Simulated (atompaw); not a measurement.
## Cutoff test, caesium, PAW (atompaw)

Cs, PAW, made with atompaw 4.2.0.5 (LDA (PW92), scalar-relativistic). Core [Kr] 4d10, reference 5s2 5p6 5d0 6s1 6p0. Waves: 5s (bound): rc 2.60 bohr; 6s (bound): rc 3.00 bohr; 5p (bound): rc 2.75 bohr; 6p (bound, empty): rc 3.00 bohr; 5d (bound, empty): rc 3.00 bohr; 5d channel at 0.9 Ry: rc 1.96 bohr. Local part: troulliermartins scheme with l = 3 at -0.5 Ry, radius 3.00 bohr. Core correction: smooth core density matched at 1.70 bohr. Augmentation charge: sinc compensation charge, radius 2.90 bohr; PAW radius 3.00 bohr; waves and projectors: custom polynom2 7 10 vanderbiltortho.

The pseudo-atom Hamiltonian at the reference potential is diagonalised in spherical Bessel functions j_l(qr) that vanish at 20 bohr, with q² up to the cutoff. All-electron valence levels (Ry): 5s -1.9770, 6s -0.1635, 5p -1.0000, 6p -0.0573, 5d -0.0351.

Question: How do the lowest levels (Ry) of each channel move with the cutoff, and are there ghosts?

Answer:

| cutoff (Ry) | s #1 | s #2 | s #3 | p #1 | p #2 | p #3 | d #1 | f #1 | Σ f·Δε (mRy) |
| --- | --- | --- | --- | --- | --- | --- | --- | --- | --- |
| 8 | -1.9681 | -0.1632 | 0.0107 | -0.9743 | -0.0561 | 0.0579 | -0.0331 | 0.0779 | 172.3 |
| 12 | -1.9727 | -0.1633 | 0.0106 | -0.9953 | -0.0567 | 0.0576 | -0.0345 | 0.0779 | 37.3 |
| 18 | -1.9756 | -0.1634 | 0.0104 | -0.9971 | -0.0568 | 0.0575 | -0.0346 | 0.0779 | 20.5 |
| 25 | -1.9760 | -0.1635 | 0.0104 | -0.9991 | -0.0568 | 0.0575 | -0.0348 | 0.0778 | 7.7 |
| 30 | -1.9765 | -0.1635 | 0.0104 | -0.9993 | -0.0568 | 0.0575 | -0.0348 | 0.0778 | 5.3 |
| 40 | -1.9768 | -0.1635 | 0.0103 | -0.9998 | -0.0568 | 0.0575 | -0.0348 | 0.0778 | 2.0 |
| 50 | -1.9769 | -0.1635 | 0.0103 | -0.9999 | -0.0568 | 0.0575 | -0.0348 | 0.0778 | 0.8 |
| 60 | -1.9769 | -0.1635 | 0.0103 | -1.0000 | -0.0568 | 0.0575 | -0.0348 | 0.0778 | 0.6 |
| 400 | -1.9770 | -0.1635 | 0.0103 | -1.0000 | -0.0568 | 0.0575 | -0.0349 | 0.0778 | 0.0 |

Result: no extra level below or beside the all-electron valence levels (s, p, d, f tested); 10 mRy is reached at 25 Ry and 1 mRy at 50 Ry.

The atompaw run behind this needed 5.1 s on one thread (processor not recorded).
